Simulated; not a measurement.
The numbers below are computed, except where a source is named.
Species: Cm LV. Configuration: [Kr] 4d6. Level of theory: scalar-relativistic Kohn-Sham, PBE, spin-polarised, spherical densities, finite nucleus; open shells are filled with parallel spins first (spin-orbit coupling, left out, can overturn this in heavy ions); Fermi nuclear charge, rms radius 5.8153 fm (a radial shooting solver on a logarithmic mesh with Libxc functionals).

Normalised radial functions P(r) = r R(r), r in bohr:

| r | 4p down | 4d up |
|---|---|---|
| 0.0005213 | 0.0052 | 0.0000 |
| 0.0006627 | 0.0077 | 0.0000 |
| 0.0008358 | 0.0111 | 0.0001 |
| 0.001063 | 0.0162 | 0.0001 |
| 0.001351 | 0.0237 | 0.0002 |
| 0.001717 | 0.0345 | 0.0004 |
| 0.002165 | 0.0496 | 0.0007 |
| 0.002753 | 0.0719 | 0.0012 |
| 0.0035 | 0.1038 | 0.0023 |
| 0.004449 | 0.1488 | 0.0043 |
| 0.00561 | 0.2086 | 0.0079 |
| 0.007132 | 0.2920 | 0.0146 |
| 0.009067 | 0.4008 | 0.0269 |
| 0.01153 | 0.5357 | 0.0488 |
| 0.01454 | 0.6848 | 0.0855 |
| 0.01848 | 0.8394 | 0.1493 |
| 0.02349 | 0.9560 | 0.2530 |
| 0.02986 | 0.9726 | 0.4116 |
| 0.03766 | 0.8208 | 0.6267 |
| 0.04788 | 0.4286 | 0.9037 |
| 0.06086 | -0.1934 | 1.1855 |
| 0.07737 | -0.8920 | 1.3590 |
| 0.09758 | -1.3377 | 1.2652 |
| 0.124 | -1.1918 | 0.7457 |
| 0.1577 | -0.2741 | -0.2050 |
| 0.2005 | 1.0660 | -1.3031 |
| 0.2528 | 2.0337 | -2.0228 |
| 0.3214 | 2.1042 | -2.0231 |
| 0.4086 | 1.3795 | -1.3719 |
| 0.5194 | 0.5700 | -0.6134 |
| 0.655 | 0.1459 | -0.1764 |
| 0.8327 | 0.0188 | -0.0267 |

4p down: eigenvalue -3661.3 eV, 2 radial nodes at r = 0.0569, 0.166 bohr, <r> = 0.294 bohr, 90 % of the charge inside 0.420 bohr. 4d up: eigenvalue -3288.9 eV, 1 radial node at r = 0.151 bohr, <r> = 0.293 bohr, 90 % of the charge inside 0.426 bohr.

Timing: the run behind this took 0.18 s of wall time on one thread (processor not recorded).
